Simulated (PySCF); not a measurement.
## Sg⁷⁹⁺: ionisation energy

Sg⁷⁹⁺ [Ar] 3d9 (2D) → Sg⁸⁰⁺ [Ar] 3d8 (3F), as a difference of total energies. Computed with PySCF 2.14 in an even-tempered Gaussian basis (16 s from 28 bohr⁻², ratio 2.5; 13 p from 37 bohr⁻², ratio 2.5; 7 d from 37 bohr⁻², ratio 2.5; 4 f from 140 bohr⁻², ratio 2.7; 3 g from 220 bohr⁻², ratio 2.7), with the spin-free X2C one-electron Hamiltonian (Gaussian nucleus). Correlated levels: outer shells: [Ne] frozen; virtual orbitals above 40 to 60 times the deepest correlated orbital energy dropped. The calculations carry no spin-orbit coupling.

```
                method  ionisation energy (eV)
                   UHF                 11027.2
                   LDA                 11024.8
                   PBE                 11023.5
                  PBE0                 11025.1
                r2SCAN                 11023.4
                 TPSSh                 11022.0
               r2SCANh                 11024.0
    MP2 (outer shells)                 11029.1
SCS-MP2 (outer shells)                 11028.8
```

Spin-orbit coupling is strong in these open shells (close to jj coupling). The scalar numbers leave it out and a first-order estimate fails, so it can dominate the gap to the real levels.

Breit and QED terms and the two-electron picture change are absent.

For comparison: 10870 ± 140 eV (theoretical estimate listed by NIST; NIST Atomic Spectra Database, ionization energies).
